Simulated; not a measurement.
Reactions of `F[C]([GaH2])=[CH][AlH2]`.

Computed with an electronic-structure code on PBE0-D4/def2-TZVP structures; ΔE is electronic, products minus reactants. CBS: MP2 limit from def2 TZ/QZ plus the TZ coupled-cluster correction, frozen cores. This one scheme is used for every species, atoms too. For atomizations the MP2-based limit and the directly extrapolated one differ by several kJ/mol either way, and by 10 to 25 for some Ge, Se and Sn compounds, so smaller differences from it don't rank the levels. Double bonds are as drawn, so ΔE can hold a change between cis and trans. Functionals use def2-TZVPP. Open shells (•) are unrestricted, without spin–orbit coupling. Spin–orbit coupling would lower the free atoms: a little for Al, C, F; clearly for Ga. Bonds to Ga are less sure, by a few kJ/mol each and by 10 to 20 or more in all where they break to atoms, as the def2 sets lack core-valence functions. Scalar relativity is left out up to krypton. One conformer a species, not always the lowest. Close contacts that the SMILES don't draw, and that count in the energies: H···Al 1.91 Å in `F/[C]([GaH2])=[CH]/[AlH2]`; F···Al 2.07 Å in `C[CH]([AlH2])[SiH2]F`.

| reaction | PBE0-D4 (kcal/mol) |
| --- | --- |
| `F/[C]([GaH2])=[CH]/[AlH2]` + `O=CO[SiH3]` → `O=[C]([AlH2])O[SiH3]` + `C=[C](F)[GaH2]` | 12.9 |
| `F/[C]([GaH2])=[CH]/[AlH2]` → Al• + 2 C• + F• + Ga• + 5 H• | 767.2 |
| `F/[C]([GaH2])=[CH]/[AlH2]` + H₂ → `C=[C](F)[GaH2]` + `[AlH3]` | 6.7 |
| `F/[C]([GaH2])=[CH]/[AlH2]` + `CN[SiH3]` → `CN[SiH2][GaH2]` + `F/C=[CH]/[AlH2]` | -0.9 |
| `F/[C]([GaH2])=[CH]/[AlH2]` + CH₃OH → `CO/C(F)=[CH]/[AlH2]` + `[GaH3]` | 8.2 |
| `F/[C]([GaH2])=[CH]/[AlH2]` + `[CH3][AlH][OH]` → `[CH3][AlH][O][GaH2]` + `F/C=[CH]/[AlH2]` | -14.4 |
| `F/[C]([GaH2])=[CH]/[AlH2]` + `CC[SiH2]F` → `C[CH]([AlH2])[SiH2]F` + `C=[C](F)[GaH2]` | 6.0 |
| `F/[C]([GaH2])=[CH]/[AlH2]` + `C[SiH](O)F` → `C[SiH](F)[O][AlH2]` + `C=[C](F)[GaH2]` | -27.2 |
| `F/[C]([GaH2])=[CH]/[AlH2]` + `[SiH3][SiH2]S` → `[SiH3][SiH2][S][GaH2]` + `F/C=[CH]/[AlH2]` | -23.0 |
| `F/[C]([GaH2])=[CH]/[AlH2]` + `CNC` → `C[N](C)[GaH2]` + `F/C=[CH]/[AlH2]` | -9.2 |

Problem. Give the CCSD(T)/CBS values in the same order. (Estimate.)

Solution. Computed: 10.7, 768.6, 5.5, 0.4, 11.3, -16.3, 4.8, -30.8, -23.5, -11.7 kcal/mol.

Largest T1 diagnostic: 0.018, for Al•.

Wall-clock times of runs on species here (2 to 13 atoms): PBE0-D4/def2-TZVPP single point (22 runs), 0.05 to 6 s each on 2 to 4 threads; PBE0-D4/def2-TZVP relaxation (22 runs), 0.15 to 79 s each on 2 to 4 threads, plus one NVIDIA H100 GPU for 2 of the runs; CCSD(T)/def2-TZVPP single point (22 runs), 0.1 s to 8.5 min each on 2 to 4 threads, plus one NVIDIA H100 GPU for 2 of the runs; PBE0-D4/def2-TZVP vibrational analysis (19 runs), 0.15 s to 2.8 min each on 2 to 4 threads, plus one NVIDIA H100 GPU for 2 of the runs. They ran on various AMD EPYC, Arm Neoverse and Intel Xeon processors (where recorded). Some hosts and some GPUs were shared, and the program was a development build.
